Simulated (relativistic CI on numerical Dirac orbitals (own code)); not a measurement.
Calculated levels, Ts LXXXI

Calculated at this level of theory: Dirac-Coulomb-Breit CI, separate exchange-only KLI orbitals for each configuration, model QED (radiative potential, 1s self-energy scaled to tabulated hydrogen-like ionisation energies up to Z = 110 and extrapolated), unscaled Slater integrals (own radial code, finite nucleus).

Configuration list (outside the closed core [Ar] 3d10): 4s2.4p6.4d, 4s2.4p6.4f, 4s2.4p5.4d2, 4s2.4p5.4d.4f, 4s.4p6.4d2, 4s.4p6.4d.4f, 4s2.4p6.5s, 4s2.4p6.5p, 4p6.4d3, 4p5.4d4, 4p5.4d3.4f, 4s.4p6.4f2, 4s.4p5.4f3, 4p6.4f3. Double excitations out of closed p, d and f shells are left out; levels of such configurations are missing from the list, as are those of other unlisted configurations, and high levels can miss mixing partners.

The lowest level is 4s2.4p6.4d 2D_3/2, with 100 % of that term; Hund's rules for 4s2.4p6.4d give 2D with J = 3/2, in agreement.

```
No.  Configuration  Term     J  E (10³ cm⁻¹)    %  Landé g       jj configuration (%)
  1     4s2.4p6.4d    2D   3/2           0.0  100    0.783                4d3/2 (100)
  2     4s2.4p6.4d    2D   5/2        1639.4  100    1.185                4d5/2 (100)
  3    4s2.4p5.4d2   4D°   3/2        2591.8   33    0.931      4p3/2^3 4d3/2^2 (100)
  4    4s2.4p5.4d2   4D°   1/2        2636.1   75    0.195       4p3/2^3 4d3/2^2 (99)
  5    4s2.4p5.4d2   4F°   5/2        2653.0   31    0.991       4p3/2^3 4d3/2^2 (99)
  6    4s2.4p5.4d2   2G°   7/2        2662.4   36    1.011      4p3/2^3 4d3/2^2 (100)
  7    4s2.4p5.4d2   2P°   3/2        2809.0   37    1.302      4p3/2^3 4d3/2^2 (100)
  8    4s2.4p5.4d2   4D°   5/2        4181.5   46    1.254   4p3/2^3 4d3/2 4d5/2 (99)
  9    4s2.4p5.4d2   4G°   9/2        4224.9   69    1.158  4p3/2^3 4d3/2 4d5/2 (100)
 10    4s2.4p5.4d2   4F°   7/2        4245.6   43    1.228   4p3/2^3 4d3/2 4d5/2 (99)
 11    4s2.4p5.4d2   4D°   3/2        4280.4   47    1.095   4p3/2^3 4d3/2 4d5/2 (99)
 12    4s2.4p5.4d2   4P°   5/2        4284.1   36    1.194  4p3/2^3 4d3/2 4d5/2 (100)
 13    4s2.4p5.4d2   2H°  11/2        4294.6   77    1.117  4p3/2^3 4d3/2 4d5/2 (100)
 14    4s2.4p5.4d2   2G°   7/2        4304.8   45    1.066  4p3/2^3 4d3/2 4d5/2 (100)
 15    4s2.4p5.4d2   2S°   1/2        4341.9   37    1.611  4p3/2^3 4d3/2 4d5/2 (100)
 16    4s2.4p5.4d2   2G°   7/2        4382.4   35    1.108  4p3/2^3 4d3/2 4d5/2 (100)
 17    4s2.4p5.4d2   4D°   5/2        4385.8   47    1.230   4p3/2^3 4d3/2 4d5/2 (98)
 18    4s2.4p5.4d2   4S°   3/2        4412.3   39    1.469  4p3/2^3 4d3/2 4d5/2 (100)
 19    4s2.4p5.4d2   2G°   9/2        4418.7   66    1.082  4p3/2^3 4d3/2 4d5/2 (100)
 20    4s2.4p5.4d2   2F°   5/2        4453.3   44    0.882   4p3/2^3 4d3/2 4d5/2 (58)
 21    4s2.4p5.4d2   2D°   3/2        4625.5   48    0.865   4p3/2^3 4d3/2 4d5/2 (99)
 22    4s2.4p5.4d2   2P°   1/2        4693.4   74    0.614   4p3/2^3 4d3/2 4d5/2 (98)
 23     4s2.4p6.4f   2F°   5/2        4933.2   56    0.864                 4f5/2 (56)
 24     4s2.4p6.4f   2F°   7/2        5226.7   95    1.136                 4f7/2 (95)
 25    4s2.4p5.4d2   4G°  11/2        5856.1   77    1.216      4p3/2^3 4d5/2^2 (100)
 26    4s2.4p5.4d2   2D°   5/2        5905.9   53    1.202      4p3/2^3 4d5/2^2 (100)
 27    4s2.4p5.4d2   4F°   9/2        5931.4   53    1.201      4p3/2^3 4d5/2^2 (100)
 28    4s2.4p5.4d2   2F°   7/2        5967.6   49    1.234       4p3/2^3 4d5/2^2 (98)
 29    4s2.4p5.4d2   2P°   1/2        5997.7   60    1.080      4p3/2^3 4d5/2^2 (100)
 30    4s2.4p5.4d2   2P°   3/2        6148.9   54    1.281      4p3/2^3 4d5/2^2 (100)
 31    4s2.4p5.4d2   2F°   7/2        6159.3   48    1.165       4p3/2^3 4d5/2^2 (97)
 32    4s2.4p5.4d2   2P°   3/2        6303.8   58    1.259       4p3/2^3 4d5/2^2 (99)
 33    4s2.4p5.4d2   2D°   5/2        6335.8   59    1.159       4p3/2^3 4d5/2^2 (99)
 34  4s2.4p5.4d.4f    4G   5/2        7129.2   82    0.624  4p3/2^3 4d3/2 4f5/2 (100)
 35  4s2.4p5.4d.4f    2I  11/2        7233.7   48    0.958  4p3/2^3 4d3/2 4f5/2 (100)
 36  4s2.4p5.4d.4f    4H   7/2        7255.1   36    0.863   4p3/2^3 4d3/2 4f5/2 (98)
 37  4s2.4p5.4d.4f    4F   3/2        7283.7   32    0.866  4p3/2^3 4d3/2 4f5/2 (100)
 38  4s2.4p5.4d.4f    4D   1/2        7287.4   60    0.333   4p3/2^3 4d3/2 4f5/2 (99)
 39  4s2.4p5.4d.4f    2H   9/2        7295.8   31    0.909  4p3/2^3 4d3/2 4f5/2 (100)
 40  4s2.4p5.4d.4f    2D   5/2        7304.2   29    1.008   4p3/2^3 4d3/2 4f5/2 (99)
 41  4s2.4p5.4d.4f    2F   7/2        7330.2   32    1.014  4p3/2^3 4d3/2 4f5/2 (100)
 42  4s2.4p5.4d.4f    4F   3/2        7389.5   68    0.580   4p3/2^3 4d3/2 4f5/2 (97)
 43  4s2.4p5.4d.4f    4G   5/2        7394.7   30    0.887   4p3/2^3 4d3/2 4f5/2 (99)
 44  4s2.4p5.4d.4f    2H   9/2        7433.5   39    0.986  4p3/2^3 4d3/2 4f5/2 (100)
 45  4s2.4p5.4d.4f    4G   7/2        7454.6   29    0.946   4p3/2^3 4d3/2 4f5/2 (99)
```

Energies count from the lowest computed level; ° marks odd parity. Filled j subshells are mostly left out of the jj labels.

The mean weight of the leading LS term, summed over parents, in these 45 levels is 52 %, and that of the leading jj configuration (from the same eigenvectors) 97 %, so jj coupling describes them better and the LS labels are nominal.

At this charge energies of transitions that change n are usually good to better than 1 %, and those within a shell (Δn = 0) to a few per cent.

LS names give the leading component of a level, which can be under half, so a name can repeat, a term be missing and a line seem to break the LS rules.

Cost: the run behind this took 2.6 s of wall time on one thread of Arm Neoverse N1. The host was shared with other jobs.
